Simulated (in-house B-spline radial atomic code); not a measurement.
## Response and correlation of the californium ion Cf⁸⁶⁺

Closed shell [Ne] 3s2. Computed with a B-spline radial code for spherical atoms: Dirac-Hartree-Fock, relativistic RPA (time-dependent Dirac-Hartree-Fock) for the response and second-order many-body perturbation theory for correlation, no-pair Dirac-Coulomb Hamiltonian, finite nucleus.

Command:
```bash
python run_mb.py task.json out
```
Settings (nuclear radius in fm, box in bohr, cutoff in hartree):
```
basis_form          2
Z                   98
core_configuration  [Ne] 3s2
rms_radius          5.84348
mass_number         251
speed_of_light      137.036
box_radius          1.264
lmax                7
intervals           53
virtual_cutoff      240100.0
```

Time taken, with all properties: 0.9 s on 1 thread of Intel(R) Xeon(R) 6975P-C (shared host).

| multipole (bohr³, bohr⁵, bohr⁷) | uncoupled | coupled RPA |
| --- | --- | --- |
| dipole | 0.00062058 | 0.0007724 |
| quadrupole | 2.9018e-06 | 3.0439e-06 |
| octupole | 3.3363e-08 | ? |

Question: What is the coupled octupole polarisability?

Answer: 3.3885e-08 atomic units, +2 % against the uncoupled value.

Question: Which subshells carry the dipole polarisability?

Answer: 3s1/2 99.1 %, 2p3/2 0.7 %, 2p1/2 0.1 %.

Question: What does the dipole shielding factor come to?

Answer: The dipole shielding factor is 0.120, against the exact N/Z = 12/98 = 0.122 of the non-relativistic theorem.

Dipole polarisability at imaginary frequency:

```csv
u (Eh),α(iu) (bohr³)
0,0.0007724
16.2,0.0003527
40.6,0.000203
81.1,0.0001118
122,6.99e-05
162,4.951e-05
243,3.066e-05
325,2.215e-05
406,1.737e-05
568,1.193e-05
811,7.721e-06
1220,4.364e-06
1620,2.805e-06
2430,1.413e-06
4060,5.585e-07
8110,1.509e-07
```

Question: What dispersion coefficients follow for two such ions (the dispersion part alone)?

Answer: C6 = (3/π)∫α(iu)²du = 8.235e-06 hartree·bohr⁶ and C8 = 3.454e-07 hartree·bohr⁸.

Lowest J = 1 odd-parity excitations:

```json
{"energy (eV)": "244.87", "oscillator strength": "0.0431", "leading channel": "3s1/2 → p1/2", "weight": "0.999"}
{"energy (eV)": "1767.4", "oscillator strength": "0.928", "leading channel": "3s1/2 → p3/2", "weight": "0.999"}
{"energy (eV)": "6654", "oscillator strength": "0.268", "leading channel": "3s1/2 → p1/2", "weight": "1.0"}
{"energy (eV)": "7262", "oscillator strength": "0.149", "leading channel": "3s1/2 → p3/2", "weight": "1.0"}
{"energy (eV)": "9469.5", "oscillator strength": "0.069", "leading channel": "3s1/2 → p1/2", "weight": "1.0"}
{"energy (eV)": "9772.8", "oscillator strength": "0.0567", "leading channel": "3s1/2 → p3/2", "weight": "1.0"}
{"energy (eV)": "10950", "oscillator strength": "0.0294", "leading channel": "3s1/2 → p1/2", "weight": "1.0"}
{"energy (eV)": "11122", "oscillator strength": "0.0279", "leading channel": "3s1/2 → p3/2", "weight": "1.0"}
```

Second-order correlation energy by the highest angular momentum of the excited pair (hartree): s -0.03776, p -0.302, d -0.2562, f -0.06001, g -0.02132, h -0.007972, i -0.003618, k -0.001874.

Question: What is the second-order correlation energy at the partial-wave limit?

Answer: The listed waves sum to -0.69075 hartree; extrapolating the increments as (l + 1/2)⁻⁴ gives -0.69459 hartree, -1.58 eV per electron.
